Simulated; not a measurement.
Reactions of CH$_{8}$Al$_{2}$Si, SMILES `[CH3][AlH][SiH2][AlH2]`.

Gas-phase electronic energies from the program, PBE0-D4/def2-TZVP geometries. CBS: MP2 limit from def2 TZ/QZ plus the TZ coupled-cluster correction, frozen cores. This one scheme is used for every species. One conformer a species, not always the lowest. Close contacts that the SMILES don't draw, and that count in the energies: Al···F 2.00 Å in `FC[S][AlH2]`; Al···F 1.96 Å in `[F][AlH][SiH2][SiH2][AlH2]`.

(1) Order these by ΔE at CCSD(T)/CBS, lowest first. (An estimate is asked.)
A. `[CH3][AlH][SiH2][AlH2]` + `C=CNC` → `CN[SiH2][AlH2]` + `C=[CH][AlH][CH3]`
B. `[CH3][AlH][SiH2][AlH2]` + H₂ → `[AlH2][SiH3]` + `[CH3][AlH2]`
C. `[CH3][AlH][SiH2][AlH2]` + `C[BH][AlH][F]` → `C[BH][AlH][AlH2]` + `[CH3][AlH][SiH2]F`
D. `[CH3][AlH][SiH2][AlH2]` + `C[SiH2]P` → `[AlH2][SiH2]P` + `[CH3][AlH][SiH2]C`
E. `[CH3][AlH][SiH2][AlH2]` + `O[SiH2][AlH][F]` → `[F][AlH][SiH2][SiH2][AlH2]` + `[CH3][AlH][OH]`
F. `[CH3][AlH][SiH2][AlH2]` + `O[Si](O)(O)O` → `O[Si](O)(O)[O][AlH2]` + `[CH3][AlH][SiH3]`
G. `[CH3][AlH][SiH2][AlH2]` + `FCS` → `FC[S][AlH2]` + `[CH3][AlH][SiH3]`

Largest T1 diagnostic: 0.014, for `[F][AlH][SiH2][SiH2][AlH2]`.

Results:

(1) F (-33.9 kcal/mol), E (-31.4 kcal/mol), G (-24.7 kcal/mol), A (-11.3 kcal/mol), B (+1.5 kcal/mol), D (+5.9 kcal/mol), C (+22.1 kcal/mol).

Wall-clock times of runs on species here (2 to 13 atoms): PBE0-D4/def2-TZVP relaxation (21 runs), 0.15 s to 3.8 min each; PBE0-D4/def2-TZVP vibrational analysis (19 runs), 0.15 s to 6 min each. They ran on 2 to 4 threads of various AMD EPYC, Arm Neoverse and Intel Xeon processors (where recorded). Some hosts were shared, so the times are rough. The program was a development build.
